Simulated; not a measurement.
Exchange energies: the exact (Fock) value of the Kohn-Sham orbitals and density-functional approximations, as 100 (|E| - |E exact|)/|E exact|, negative where the magnitude is too small. Species: Yb2+ [Xe] 4f14; Lr70+ [Ar] 3d10 4s2 4p3; Xe [Xe]; Np33+ [Kr] 4d10 4f14. All-electron calculation, non-relativistic Kohn-Sham, PBE, spin-polarised, spherical densities, point nucleus. Program: a radial shooting solver on a logarithmic mesh with Libxc functionals. Every spin shell is full or empty, so the densities are truly spherical. Functionals are evaluated on that one density, not self-consistently.

| functional | Yb2+ | Lr70+ | Xe | Np33+ |
|---|---|---|---|---|
| exact (hartree) | -275.590 | -337.409 | -179.029 | -403.338 |
| LDA | -3.81 | -4.85 | -4.73 | -4.00 |
| PBEsol | -1.65 | -2.25 | -2.23 | -1.96 |
| revPBE | +0.01 | -0.27 | -0.31 | -0.40 |
| RPBE | +0.05 | -0.22 | -0.27 | -0.37 |
| PW91 | +0.31 | -0.04 | -0.02 | -0.16 |
| WC | -0.40 | -0.89 | -0.85 | -0.83 |
| G96 | +0.72 | +0.38 | +0.34 | +0.31 |
| Tao-Mo | -0.58 | -0.88 | -0.84 | -1.00 |
| TASK | -1.77 | -2.16 | -2.21 | -1.75 |
| MVS | +0.25 | -0.08 | +0.05 | -0.07 |

Cost: 4 timed runs behind this needed 0.23 to 0.43 s of wall time each, on one thread (processor not recorded).
